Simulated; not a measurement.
Reactions of CH$_{5}$IN$_{2}$Si (`I[SiH]1NCN1`).

Gas-phase electronic energies from the program, PBE0-D4/def2-TZVP geometries. CCSD(T)/CBS adds triple-zeta CCSD(T) − MP2 to the extrapolated MP2 energy (def2 sets, frozen cores). This one scheme is used for every species, atoms too. For atomizations the MP2-based limit and the directly extrapolated one differ by several kJ/mol either way, and by 10 to 25 for some Ge, Se and Sn compounds, so smaller differences from it don't rank the levels. Functionals use def2-TZVPP. Open shells (•) are unrestricted, without spin–orbit coupling. Spin–orbit coupling would lower the free atoms: a little for C, Si; strongly for I. def2 core potentials past Kr. Bonds to I are less sure, by a few kJ/mol each and by 10 to 20 or more in all where they break to atoms, as the def2 sets lack core-valence functions. One conformer a species, not always the lowest.

| reaction | PBE0-D4 (kcal/mol) | ωB97X-V (kcal/mol) | CCSD(T)/CBS(def2) (kcal/mol) |
| --- | --- | --- | --- |
| `I[SiH]1NCN1` → C• + 5 H• + I• + 2 N• + Si• | 841.5 | 843.7 | 839.3 |
| `I[SiH]1NCN1` + `C=O` → `O=C[SiH]1NCN1` + HI | 29.2 | 27.6 | 29.3 |
| `I[SiH]1NCN1` + `[CH3][AlH][SiH3]` → `[SiH3][SiH]1NCN1` + `[CH3][AlH][I]` | -9.5 | -10.6 | -10.3 |
| `I[SiH]1NCN1` + NH₃ → `N[SiH]1NCN1` + HI | 6.5 | 4.3 | 5.7 |
| `I[SiH]1NCN1` + SiH₄ → `[SiH3][SiH]1NCN1` + HI | 26.9 | 27.3 | 28.9 |

Largest T1 diagnostic: 0.015, for `C=O`.

Wall times of runs on species here (2 to 13 atoms): PBE0-D4/def2-TZVPP single point (10 runs), 0.35 to 4.3 s each; wB97X-V/def2-TZVPP single point (10 runs), 0.9 to 11 s each; PBE0-D4/def2-TZVP relaxation (10 runs), 2 s to 3.8 min each; CCSD(T)/def2-TZVPP single point (10 runs), 0.8 s to 6.2 min each. They ran on 2 to 4 threads of various AMD EPYC and Arm Neoverse processors (where recorded). Some hosts were shared with other jobs. The program was a development build.
